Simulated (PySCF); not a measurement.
This PySCF input asks for the NMR shieldings of SMILES [CH2]([SiH2]C=C)[GeH3], C$_{3}$H$_{10}$GeSi; the geometry comes from GFN2-xTB.

```python
import basis_set_exchange as bse
import numpy as np
from pyscf import gto, dft
from pyscf.prop import nmr

atoms = """
C    -2.582585   -0.910526    0.065324
C    -2.210491    0.229000   -0.496141
Si   -0.436824    0.820530   -0.732524
C     0.782388   -0.465711   -0.045216
Ge    2.634682    0.174799   -0.059565
H    -1.862637   -1.619331    0.442661
H    -3.618264   -1.195299    0.177282
H    -2.983819    0.897642   -0.854626
H    -0.268768    2.099766   -0.025692
H    -0.182161    1.020373   -2.167642
H     0.721490   -1.383339   -0.630183
H     0.514015   -0.724431    0.978902
H     3.587674   -0.861611    0.461488
H     3.093349    0.535914   -1.435921
H     2.807537    1.390215    0.794286
"""
names = dict.fromkeys(["C", "Si", "Ge", "H"], "pcSseg-1")
basis = {el: gto.basis.parse(bse.get_basis(n, elements=[el], fmt="nwchem")) for el, n in names.items()}
mol = gto.M(atom=atoms, basis=basis, charge=0, verbose=0)
mf = dft.RKS(mol, xc="PBE0")
mf.grids.level = 2
mf.grids.alignment = dft.numint.BLKSIZE   # the property module wants whole blocks of grid points
mf.conv_tol = 1e-9
mf.kernel()

calc = nmr.RKS(mf)   # GIAO
C = mf.mo_coeff
Co = C[:, mf.mo_occ > 0]
resp = mf.gen_response(singlet=True, hermi=2)
def vind(x):   # induced exchange potential for any number of trial vectors
    d = np.einsum("pi,xij,qj->xpq", C, 2 * x.reshape(-1, C.shape[1], Co.shape[1]), Co, optimize=True)
    return np.einsum("xpq,pi,qj->xij", resp(d - d.transpose(0, 2, 1)), C, Co, optimize=True).ravel()
mo1, _ = nmr.rhf.solve_mo1(calc, with_cphf=vind)
sigma = calc.kernel(mo1)
for i, s in enumerate(sigma):   # ppm
    w = np.linalg.eigvalsh((s + s.T) / 2)
    print("%2d %-2s iso %8.1f  s11 %8.1f  s22 %8.1f  s33 %8.1f" % (i, mol.atom_pure_symbol(i), w.mean(), *w))
```

**Question.** What are the results?

**Answer.** 
```
 0 C  iso     45.4  s11    -80.1  s22     46.8  s33    169.4
 1 C  iso     45.0  s11    -70.6  s22     28.6  s33    176.9
 2 Si iso    395.5  s11    347.4  s22    390.7  s33    448.2
 3 C  iso    203.2  s11    196.1  s22    200.6  s33    212.7
 4 Ge iso   1565.9  s11   1492.3  s22   1507.8  s33   1697.4
 5 H  iso     25.6  s11     22.3  s22     24.1  s33     30.3
 6 H  iso     25.2  s11     22.6  s22     24.6  s33     28.6
 7 H  iso     25.2  s11     23.8  s22     24.4  s33     27.3
 8 H  iso     27.2  s11     23.0  s22     26.7  s33     32.0
 9 H  iso     27.2  s11     23.2  s22     26.3  s33     32.1
10 H  iso     31.7  s11     25.3  s22     29.7  s33     40.1
11 H  iso     31.6  s11     25.0  s22     29.9  s33     40.0
12 H  iso     27.9  s11     21.0  s22     22.5  s33     40.2
13 H  iso     28.2  s11     21.4  s22     23.3  s33     39.8
14 H  iso     28.2  s11     21.4  s22     23.3  s33     39.8
```

These numbers come from an equivalent density-fitted implementation of the same equations, which agrees with the script to about 0.01 ppm for H and up to a few tenths of a ppm for heavy atoms, so last digits may differ.

Relativistic effects, spin–orbit coupling among them, are left out; they matter for Ge and for the light atoms bonded to it.

Size and cost of the density-fitted run: 166 basis functions, 51 s wall time on 1 thread of an Arm Neoverse N1, shared host; peak memory 0.82 GiB.
